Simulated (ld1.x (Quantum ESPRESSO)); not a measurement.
## gold (Au): PAW pseudisation with PBE, scalar-relativistic reference atom.

| Item | Value |
| --- | --- |
| Element | Au (Z = 79) |
| Generator | ld1.x (Quantum ESPRESSO) 7.5 |
| Type | PAW |
| Functional | PBE |
| Relativity | scalar-relativistic |
| Frozen core | [Kr] 4d10 4f14 |
| Valence charge | 19 |
| Reference configuration | 5s2 5p6 5d10 6s1 6p0 |
| Partial waves | 5s (bound): rcut 1.25, rcutus 1.75 bohr; 6s (bound): rcut 1.25, rcutus 1.75 bohr; 5p (bound): rcut 1.40, rcutus 1.95 bohr; 6p (bound, empty): rcut 1.40, rcutus 1.95 bohr; 5d (bound): rcut 2.05, rcutus 2.40 bohr; 5d channel at 0.15 Ry: rcut 2.05, rcutus 2.40 bohr |
| Local potential | all-electron potential smoothed inside 1.75 bohr (lloc = -2) |
| Core correction | Bessel-smoothed model core inside 1.30 bohr |
| Augmentation charge | BESSEL, radius 0.95 bohr |

All-electron outer shells of the reference configuration (PBE, scalar-relativistic, ld1.x):

```
shell  level (eV)  outermost node (bohr)  outermost maximum (bohr)
   4d     -325.90                   0.20                      0.41
   5s     -108.37                   0.48                      0.84
   4f      -81.12                      –                      0.37
   5p      -59.78                   0.52                      0.96
   5d       -6.88                   0.56                      1.21
   6s       -5.76                   1.11                      2.32
   6p       -0.77                   1.32                      3.64
```

Estimate the cutoffs (Ry, on a coarse ladder) from which the occupation-weighted sum of valence levels, in a spherical-Bessel basis at the reference potential, stays within 10 and 1 mRy of its value at 400 Ry.

35 Ry and 50 Ry.

What does a ghost test show?

No extra level below or beside the all-electron valence levels (s, p, d, f tested).

Is the overlap operator S = 1 + Σ q|β⟩⟨β| positive definite (Bessel basis up to 400 Ry)?

Yes: its lowest eigenvalue is 0.07 (s channel).

Which valence shell sets the plane-wave cutoff?

6s: its level needs 35 Ry to come within 1 mRy, against 25 Ry for 5s.

Its largest configuration-test error is -0.6 meV (5s2 5p6 5d10 6s0 6p0). Test run stopped at test 5 of 7 (negative rho), 3 before it not solved. Not counted: 5s2 5p6 5d9 6s0 6p0 (solver errors, printed error -2697 eV); 5s2 5p6 5d8 6s0 6p0 (solver errors, printed error -2399 eV); 5s2 5p6 5d9 6s1 6p1 (pseudo-atom not self-consistent, printed error -3.7 eV).

Timing: the calculation behind this needed 3.4 s (wall time) on one thread (processor not recorded).
